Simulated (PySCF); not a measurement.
PySCF input (M06-L/def2-TZVPD):

```python
from pyscf import gto, scf, dft

mol = gto.M(
    atom='''
    Bi   -0.79143711    0.00000000   -0.00000000
    Br    0.93841828    0.00000000    2.12710333
    Br    0.93841828    0.00000000   -2.12710333
    ''',
    basis='def2-tzvpd',
    ecp='def2-tzvp',
    charge=-1,
    spin=0,
    verbose=4,
)

mf = dft.RKS(mol, xc='m06l').density_fit(auxbasis='def2-universal-jkfit')
mf.grids.level = 4
mf.conv_tol = 1e-9
mf.max_cycle = 100
mf.max_memory = 1500
mf.kernel()
if not mf.converged:
    mf = mf.newton()
    mf.kernel(mf.make_rdm1())
mf.analyze()
```

Output:

```
ECP def2-tzvp not found for  Br
PySCF version 2.14.0

[INPUT] verbose = 4
[INPUT] num. atoms = 3
[INPUT] num. electrons = 94
[INPUT] charge = -1
[INPUT] spin (= nelec alpha-beta = 2S) = 0
[INPUT] symmetry False subgroup None
[INPUT] Mole.unit = angstrom
[INPUT] Symbol           X                Y                Z      unit          X                Y                Z       unit  Magmom
[INPUT]  1 Bi    -0.791437110000   0.000000000000   0.000000000000 AA   -1.495599382717   0.000000000000   0.000000000000 Bohr   0.0
[INPUT]  2 Br     0.938418280000   0.000000000000   2.127103330000 AA    1.773353539485   0.000000000000   4.019642732350 Bohr   0.0
[INPUT]  3 Br     0.938418280000   0.000000000000  -2.127103330000 AA    1.773353539485   0.000000000000  -4.019642732350 Bohr   0.0

nuclear repulsion = 463.1228007106
number of shells = 56
number of NR pGTOs = 321
number of NR cGTOs = 170
basis = def2-tzvpd
ecp = def2-tzvp

******** <class 'pyscf.df.df_jk.DFRKS'> ********
method = DFRKS
initial guess = minao
damping factor = 0
level_shift factor = 0
DIIS = <class 'pyscf.scf.diis.CDIIS'>
diis_start_cycle = 1
diis_space = 8
diis_damp = 0
SCF conv_tol = 1e-09
SCF conv_tol_grad = None
SCF max_cycles = 100
direct_scf = False
XC library pyscf.dft.libxc version 7.1.2
    S. Lehtola, C. Steigemann, M. J. T. Oliveira, and M. A. L. Marques,  SoftwareX 7, 1–5 (2018)
XC functionals = m06l
    Y. Zhao and D. G. Truhlar,  J. Chem. Phys. 125, 194101 (2006)
    Y. Zhao and D. G. Truhlar,  J. Chem. Phys. 125, 194101 (2006)
    Y. Zhao and D. G. Truhlar,  Theor. Chem. Acc. 120, 215 (2008)
radial grids:
    Treutler-Ahlrichs [JCP 102, 346 (1995); DOI:10.1063/1.469408] (M4) radial grids

becke partition: Becke, JCP 88, 2547 (1988); DOI:10.1063/1.454033
pruning grids: <function nwchem_prune>
grids dens level: 4
symmetrized grids: False
atomic radii adjust function: <function treutler_atomic_radii_adjust>
small_rho_cutoff = 0
Set gradient conv threshold to 3.16228e-05
Initial guess from minao.
tot grids = 94288
init E= -5326.53580398537
  HOMO = -0.545785193125171  LUMO = -0.522813707236777  gap/eV = 0.62509
cycle= 1 E= -5360.22638658822  delta_E= -33.7  |g|= 3.16  |ddm|= 12.4
  HOMO = 0.203621130530022  LUMO = 0.205913153145463  gap/eV = 0.06237
cycle= 2 E= -5301.3700453878  delta_E= 58.9  |g|= 6.75  |ddm|=  162
  HOMO = -0.327795664222888  LUMO = -0.293707113125844  gap/eV = 0.92760
cycle= 3 E= -5361.19895863914  delta_E= -59.8  |g|= 2.44  |ddm|=  162
[...]
cycle= 15 E= -5363.03936097822  delta_E= -7.81e-10  |g|= 1.58e-05  |ddm|= 0.000175
  HOMO = 0.0204525119901752  LUMO = 0.0600566078927713  gap/eV = 1.07768
Extra cycle  E= -5363.0393609782  delta_E= 2.09e-11  |g|= 2.17e-05  |ddm|= 6.92e-05
converged SCF energy = -5363.0393609782
**** SCF Summaries ****
Total Energy =                       -5363.039360978197692
Nuclear Repulsion Energy =             463.122800710599563
One-electron Energy =                -8481.774927005870268
Two-electron Energy =                 2655.612765317073354
Two-electron Coulomb Energy =         2855.683297525013586
DFT Exchange-Correlation Energy =     -200.070532207940374
HOMO-LUMO gap [eV] =                     1.077682341578644
**** MO energy ****
MO #1   energy= -481.92358617903   occ= 2
MO #2   energy= -481.923585989096  occ= 2
MO #3   energy= -62.1813484030279  occ= 2
MO #4   energy= -62.1813480717452  occ= 2
MO #5   energy= -55.8867653451614  occ= 2
MO #6   energy= -55.8867594691603  occ= 2
MO #7   energy= -55.8849473807188  occ= 2
MO #8   energy= -55.8849471847681  occ= 2
MO #9   energy= -55.8844925070285  occ= 2
MO #10  energy= -55.8844924080467  occ= 2
MO #11  energy= -8.5051249130311   occ= 2
MO #12  energy= -8.50512443337939  occ= 2
MO #13  energy= -6.27502211504071  occ= 2
MO #14  energy= -6.27502206617489  occ= 2
MO #15  energy= -6.26900682494941  occ= 2
MO #16  energy= -6.26900677634814  occ= 2
MO #17  energy= -6.26750773535472  occ= 2
MO #18  energy= -6.2675076877964   occ= 2
MO #19  energy= -5.71871585264806  occ= 2
MO #20  energy= -3.48159036815228  occ= 2
MO #21  energy= -3.48151838856482  occ= 2
MO #22  energy= -3.46305406743949  occ= 2
MO #23  energy= -2.34663297885051  occ= 2
MO #24  energy= -2.34663287992481  occ= 2
MO #25  energy= -2.34547627235858  occ= 2
MO #26  energy= -2.345475457896    occ= 2
MO #27  energy= -2.34435875198427  occ= 2
MO #28  energy= -2.34435863173067  occ= 2
MO #29  energy= -2.33995808204574  occ= 2
MO #30  energy= -2.33995777712291  occ= 2
MO #31  energy= -2.3398870168154   occ= 2
MO #32  energy= -2.33988691486462  occ= 2
MO #33  energy= -0.869833253475018 occ= 2
MO #34  energy= -0.868892155929452 occ= 2
MO #35  energy= -0.853307421078115 occ= 2
MO #36  energy= -0.853237164842342 occ= 2
MO #37  energy= -0.848135014312969 occ= 2
MO #38  energy= -0.540534886170837 occ= 2
MO #39  energy= -0.531034791379707 occ= 2
MO #40  energy= -0.361146570197974 occ= 2
MO #41  energy= -0.144435514434934 occ= 2
MO #42  energy= -0.123538114843773 occ= 2
MO #43  energy= -0.104595080875369 occ= 2
MO #44  energy= -0.09704437267733  occ= 2
MO #45  energy= -0.0946997310996987 occ= 2
MO #46  energy= -0.0936369633797254 occ= 2
MO #47  energy= 0.0204525119901752 occ= 2
MO #48  energy= 0.0600566078927713 occ= 0
MO #49  energy= 0.0780407799267525 occ= 0
MO #50  energy= 0.121477720437078  occ= 0
MO #51  energy= 0.129146309690896  occ= 0
MO #52  energy= 0.147782487404715  occ= 0
MO #53  energy= 0.1503678186424    occ= 0
MO #54  energy= 0.15795541274542   occ= 0
MO #55  energy= 0.164966195875068  occ= 0
MO #56  energy= 0.169668797743742  occ= 0
MO #57  energy= 0.209782304708663  occ= 0
MO #58  energy= 0.217338770195956  occ= 0
MO #59  energy= 0.232241209476288  occ= 0
MO #60  energy= 0.236302813263895  occ= 0
MO #61  energy= 0.242078012683651  occ= 0
MO #62  energy= 0.271002872443627  occ= 0
MO #63  energy= 0.273368427528424  occ= 0
MO #64  energy= 0.281189291132828  occ= 0
MO #65  energy= 0.297439614976737  occ= 0
MO #66  energy= 0.31155015520128   occ= 0
MO #67  energy= 0.317409553121307  occ= 0
MO #68  energy= 0.31765563301218   occ= 0
MO #69  energy= 0.321051877291227  occ= 0
MO #70  energy= 0.32907399616533   occ= 0
MO #71  energy= 0.340066923038413  occ= 0
MO #72  energy= 0.341415677257113  occ= 0
MO #73  energy= 0.342154733632545  occ= 0
MO #74  energy= 0.354523979927794  occ= 0
MO #75  energy= 0.413511205911168  occ= 0
MO #76  energy= 0.424884572768009  occ= 0
MO #77  energy= 0.485517301568885  occ= 0
MO #78  energy= 0.487110046114234  occ= 0
MO #79  energy= 0.487987689089542  occ= 0
MO #80  energy= 0.488519027016769  occ= 0
MO #81  energy= 0.525599169218342  occ= 0
MO #82  energy= 0.530593290915801  occ= 0
MO #83  energy= 0.536931786802247  occ= 0
MO #84  energy= 0.544484471286607  occ= 0
MO #85  energy= 0.552052760437476  occ= 0
MO #86  energy= 0.553688928160048  occ= 0
MO #87  energy= 0.612135507561472  occ= 0
MO #88  energy= 0.618809810184495  occ= 0
MO #89  energy= 0.619171155250825  occ= 0
MO #90  energy= 0.621191867382544  occ= 0
MO #91  energy= 0.637485340347326  occ= 0
MO #92  energy= 0.642950664899468  occ= 0
MO #93  energy= 0.647331968807772  occ= 0
MO #94  energy= 0.649711422146421  occ= 0
MO #95  energy= 0.664206463255454  occ= 0
MO #96  energy= 0.702734093094776  occ= 0
MO #97  energy= 0.766735677442538  occ= 0
MO #98  energy= 0.771943664393429  occ= 0
MO #99  energy= 0.834521595968924  occ= 0
MO #100 energy= 0.881533710608116  occ= 0
MO #101 energy= 0.888807533668852  occ= 0
MO #102 energy= 0.898275501971632  occ= 0
MO #103 energy= 0.903676847133831  occ= 0
MO #104 energy= 0.923059230836161  occ= 0
MO #105 energy= 0.932403687165149  occ= 0
MO #106 energy= 1.08239289691067   occ= 0
MO #107 energy= 1.08938419216851   occ= 0
[...]
```
